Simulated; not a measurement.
Reactions of C₂H₃FOTe, SMILES `FC1([TeH])CO1`.

Program: an electronic-structure code. Geometries: PBE0-D4/def2-TZVP. ΔE: electronic, gas phase. CCSD(T)/CBS adds triple-zeta CCSD(T) − MP2 to the extrapolated MP2 energy (def2 sets, frozen cores). This one scheme is used for every species. Functionals use def2-TZVPP. Elements past krypton have def2 core potentials. For As, Te outer-core shells are correlated without core-valence functions, which leaves a few kJ/mol of doubt a bond. Scalar relativity is left out up to krypton. Each species was taken in one conformer, which may not be the lowest.

```tsv
reaction	MP2/CBS(def2) (kJ/mol)	r2SCAN-D4 (kJ/mol)	ωB97M-V (kJ/mol)	CCSD(T)/CBS(def2) (kJ/mol)
`FC1([TeH])CO1` + `FCCl` → `FC(Cl)[TeH]` + `FC1CO1`	6	6	7	6
`FC1([TeH])CO1` + NH₃ → `NC1(F)CO1` + H₂Te	-4	-20	-24	-12
`FC1([TeH])CO1` + `FCS` → `FC(S)[TeH]` + `FC1CO1`	-1	3	2	0
`FC1([TeH])CO1` + `CCC` → `CC(C)[TeH]` + `FC1CO1`	-23	-11	-13	-19
`FC1([TeH])CO1` + `N[SiH](O)O` → `N[Si](O)(O)[TeH]` + `FC1CO1`	-117	-116	-114	-113
`FC1([TeH])CO1` + `C=C(N)Cl` → `C=C(Cl)[TeH]` + `NC1(F)CO1`	-21	-12	-18	-22
`FC1([TeH])CO1` + `COC(=S)SC` → `COC(=S)[TeH]` + `CSC1(F)CO1`	10	12	12	9
`FC1([TeH])CO1` + `N[AsH2]` → `N[AsH][TeH]` + `FC1CO1`	-117	-118	-111	-113
`FC1([TeH])CO1` + `[AlH2][CH2][SiH3]` → `[SiH3][CH2][AlH][TeH]` + `FC1CO1`	-184	-180	-176	-180
`FC1([TeH])CO1` + `CCCl` → `ClC[TeH]` + `CC1(F)CO1`	-20	-15	-19	-20
```

Largest T1 diagnostic: 0.016, for `COC(=S)[TeH]`.

Wall times of runs on species here (3 to 12 atoms): PBE0-D4/def2-TZVPP single point (25 runs), 0.25 to 5.5 s each on 2 to 4 threads, plus one NVIDIA H100 GPU for one of the runs; PBE0-D4/def2-TZVP vibrational analysis (21 runs), 1.5 s to 3.5 min each on 2 to 4 threads. They ran on various AMD EPYC, Arm Neoverse and Intel Xeon processors (where recorded). Some hosts and some GPUs were shared, and the program was a development build.
